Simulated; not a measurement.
```yaml
crystal:
  periodic: [false, false, false]
  atoms:
    - {symbol: O, position_ang: [-0.855532, 0.610181, 1.810162]}
    - {symbol: C, position_ang: [-0.066174, 0.671858, 0.991267]}
    - {symbol: B, position_ang: [0.110995, -0.044919, -0.334827]}
    - {symbol: O, position_ang: [1.054085, 0.075702, -1.316798]}
    - {symbol: O, position_ang: [-0.753303, -0.973722, -0.534449]}
    - {symbol: H, position_ang: [0.972405, 1.560887, 1.252860]}
    - {symbol: H, position_ang: [0.964995, -0.451035, -2.094469]}
    - {symbol: H, position_ang: [-1.500751, -0.901011, 0.128836]}
basis:
  gaussian: {orbitals: cc-pVTZ-PP}
magnetization: {spin_polarized: true, initial_magnetization: 0}
hamiltonian: {xc: {name: rPW86-PBE}, dispersion: d3bjatm}
output: {forces: true}
```

```sh
$ dft run in.yaml --threads 2 --pin off --events-out ev --progress --plain --max-ram 4352MiB
```

(1) How does the program answer? (Estimate.)

Results:

(1) Computed: The program refused the input.
```
Functional definition: rPW86-PBE
Error: <dir> the basis set cc-pVTZ-PP has no functions for O
```
